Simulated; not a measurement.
Species: Rg. Configuration: [Rn] 5f14 6d10 7s0.5 7p0.5 (fractional occupations, a model configuration). Calculated with a radial shooting solver on a logarithmic mesh with Libxc functionals: Dirac Kohn-Sham, LDA (Slater exchange, Perdew-Wang correlation), spin-unpolarised, spherical densities, finite nucleus; open shells fill j = l - 1/2 first; Fermi nuclear charge, rms radius 6.05 fm (estimated from 0.836 A^(1/3) + 0.57 fm).

Normalised radial functions P(r) = r R(r) (large component), r in bohr:

```
   r/bohr * 6p3/2 (the largest magnitude, 1.03, reaches the edge; | marks zero)
 0.000631                             *
 0.000883                             *
 0.001236                             *
 0.001729                             *
 0.002419                             *
 0.003386                             |*
 0.004738                             |*
  0.00663                             | *
 0.009277                             |  *
  0.01298                             |   *
  0.01817                             |    *
  0.02542                             |     *
  0.03557                             |   *
  0.04978                             *
  0.06965                       *     |
  0.09747                      *      |
   0.1364                             *
   0.1909                             |         *
   0.2671                             |     *
   0.3737                  *          |
    0.523                *            |
   0.7318                             |        *
    1.024                             |                          *
    1.433                             |                       *
    2.005                             |          *
    2.806                             |  *
    3.927                             *
    5.495                             *
    7.689                             *
    10.76                             *
    15.06                             *
```

6p3/2: eigenvalue -49.087 eV, 4 radial nodes at r = 0.0491, 0.136, 0.304, 0.653 bohr, <r> = 1.27 bohr, 90 % of the charge inside 1.81 bohr.

The calculation behind this took 0.25 s of wall time on one thread (processor not recorded).
